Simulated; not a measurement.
A set of 12 reactions (ligand exchange), with CCSD(T)/CBS values in kJ/mol:

| reaction | ΔE |
| --- | --- |
| `C[S][Zn][CH3]` + `FC(F)(F)[SeH]` → `[CH3][Zn][Se]C(F)(F)F` + CH₃SH | -37.8 |
| `C[S][Zn][CH3]` + `F[Si](F)(F)S` → `[CH3][Zn][S][Si](F)(F)F` + CH₃SH | -40.8 |
| `[CH3][Sc]([NH2])[Cl]` + HCl → `[CH3][Sc]([Cl])[Cl]` + NH₃ | -111.7 |
| `C[S][Zn][CH3]` + HBr → `C[S][Zn][Br]` + CH₄ | -172.8 |
| `C[O][Y]([CH3])[Cl]` + CH₃OH → `C[O][Y]([CH3])[O]C` + HCl | 60.9 |
| `[CH3][Sc]([NH2])[Cl]` + NH₃ → `[NH2][Sc]([NH2])[Cl]` + CH₄ | -126.3 |
| `[CH3][Sc]([NH2])[Cl]` + NH₃ → `[CH3][Sc]([NH2])[NH2]` + HCl | 127.3 |
| `C[O][Y]([CH3])[Cl]` + H–F → `C[O][Y]([CH3])[F]` + HCl | 11.7 |
| `C[O][Y]([CH3])[Cl]` + CH₃OH → `C[O][Y]([Cl])[O]C` + CH₄ | -210.1 |
| `[CH3][Sc]([NH2])[Cl]` + `O[SiH3]` → `[CH3][Sc]([NH2])[O][SiH3]` + HCl | 19.4 |
| `C[O][Y]([CH3])[Cl]` + HCl → `[CH3][Y]([Cl])[Cl]` + CH₃OH | -46.4 |
| `[CH3][Sc]([NH2])[Cl]` + `O[SiH3]` → `[CH3][Sc]([Cl])[O][SiH3]` + NH₃ | -101.0 |

Calculated with an electronic-structure code (gas phase, PBE0-D4/def2-TZVP geometries, no zero-point term in ΔE). CBS: MP2 limit from def2 TZ/QZ plus the TZ coupled-cluster correction, frozen cores. This one scheme is used for every species. Functionals use def2-TZVPP. B3LYP here is the variant with VWN-RPA as its local correlation; programs differ in this. Elements past krypton have def2 core potentials. For Br, Sc, Se, Y outer-core shells are correlated without core-valence functions, which leaves a few kJ/mol of doubt a bond. Scalar relativity is left out up to krypton. One conformer a species, not always the lowest.

(1) Give the mean, mean absolute and largest difference (level minus CCSD(T)/CBS, kJ/mol) for: r2SCAN-D4, PBE0-D4, ωB97M-V, PBE, r2SCAN, PBE0, B3LYP, MP2/def2-TZVPP, SCS-MP2/def2-TZVPP, CCSD/def2-TZVPP, HF/def2-QZVPP, SCS-MP2/def2-QZVPP, MP2/CBS(def2), CCSD/CBS(def2). (Best estimate.)

The largest T1 diagnostic in the set is 0.014, for `C[O][Y]([CH3])[F]` (customary mark 0.02).

CCSD(T)/CBS is a level of theory with its own doubt, and the functionals carry their triple-zeta basis error, so these figures describe this set and don't rank the functionals.

Results:

(1) The calculation gave: 
```tsv
level	mean	mean absolute	largest
r2SCAN-D4	0.7	4.3	9.5
PBE0-D4	2.1	3.5	9.6
ωB97M-V	0.9	2.6	-7.0
PBE	2.9	7.1	14.9
r2SCAN	0.9	4.6	10.4
PBE0	2.5	4.4	11.6
B3LYP	0.1	4.8	-12.8
MP2/def2-TZVPP	0.5	3.7	10.7
SCS-MP2/def2-TZVPP	-0.5	3.3	-7.9
CCSD/def2-TZVPP	0.3	1.5	5.5
HF/def2-QZVPP	-3.2	12.5	-34.5
SCS-MP2/def2-QZVPP	-0.9	2.1	-7.4
MP2/CBS(def2)	-0.2	1.8	-5.8
CCSD/CBS(def2)	-0.3	1.5	-4.5
```

Wall-clock times of runs on species here (2 to 15 atoms): PBE0-D4/def2-TZVPP single point (25 runs), 0.15 to 14 s each on 2 to 4 threads, plus one NVIDIA H100 GPU for 5 of the runs; wB97M-V/def2-TZVPP single point (25 runs), 0.55 to 42 s each on 2 to 4 threads, plus one NVIDIA H100 GPU for 5 of the runs; CCSD(T)/def2-TZVPP single point (21 runs), 0.25 s to 2.6 min each on 2 to 4 threads, plus one NVIDIA H100 GPU for 4 of the runs; PBE0-D4/def2-TZVP vibrational analysis (24 runs), 1.2 s to 3.2 min each on 2 to 4 threads, plus one NVIDIA H100 GPU for 5 of the runs. They ran on various AMD EPYC, Arm Neoverse and Intel Xeon processors (where recorded). Some hosts and some GPUs were shared, so the times are rough. The program was a development build.
